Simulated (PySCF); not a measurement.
Which determinant of AtS⁺ lies lowest?

Unrestricted PBE0; basis At def2-SVP with ECP60, S def2-SVP; scalar-relativistic core potentials; PySCF 2.14. Outer shells of the fragments: At+ 5d10 6s2 6p4; S 3s2 3p4.

Followed along the bond (rough minima from three points):

| 2Ms+1 | unpaired | ⟨S²⟩ at the start | R at minimum (Å) | Te (eV) |
| --- | --- | --- | --- | --- |
| 3 | π ↑↑ | 2.01 | 2.35 | 0.00 |
| 1 | π ↑↓ | 1.01 | 2.35 | 0.26 |
| 1 | none | 0.53 | 2.38 | 1.05 |
| 5 | σ ↑, π ↑↑↑ | 6.00 | none in the scan | ≤ 2.17 |

Solutions found at the starting distance of 2.510 Å, counted from the lowest of them; the search is not exhaustive and high or unbound solutions are not listed, so other states can lie among these:

```json
{"2Ms+1": "3", "unpaired": "π ↑↑", "term": "³Σ⁻", "E (eV)": "0.00", "⟨S²⟩": "2.01", "⟨Lz²⟩": "0.00", "μ (D)": "1.86"}
{"2Ms+1": "1", "unpaired": "π ↑↓", "term": "mixed", "E (eV)": "0.26", "⟨S²⟩": "1.01", "⟨Lz²⟩": "2.01", "μ (D)": "1.67"}
{"2Ms+1": "1", "unpaired": "none", "term": "mixed", "E (eV)": "0.96", "⟨S²⟩": "0.53", "⟨Lz²⟩": "2.01", "μ (D)": "0.86"}
{"2Ms+1": "3", "unpaired": "π ↑↑", "term": "mixed", "E (eV)": "1.64", "⟨S²⟩": "2.00", "⟨Lz²⟩": "2.01", "μ (D)": "0.39"}
{"2Ms+1": "3", "unpaired": "σ ↑, π ↑", "term": "mixed", "E (eV)": "2.59", "⟨S²⟩": "2.56", "⟨Lz²⟩": "1.57", "μ (D)": "1.97"}
{"2Ms+1": "5", "unpaired": "σ ↑, π ↑↑↑", "term": "⁵Π", "E (eV)": "2.63", "⟨S²⟩": "6.00", "⟨Lz²⟩": "1.00", "μ (D)": "2.30"}
```

A term symbol is given only where ⟨S²⟩ and ⟨Lz²⟩ are close to those of a pure state; real π, δ and φ orbitals otherwise mix terms. A positive dipole points towards S; it is taken about the centre of mass and depends on that origin.

These are scalar-relativistic numbers at best; spin–orbit coupling would shift them, the dissociation energy most. Counting both spins, an empty level lies below a filled one in some of these solutions, because spin and occupation are held.

Time and hardware: the PySCF run behind this (2 atoms in its input) needed 12 s of wall time on one thread of Arm Neoverse V2. The host was shared with other jobs.
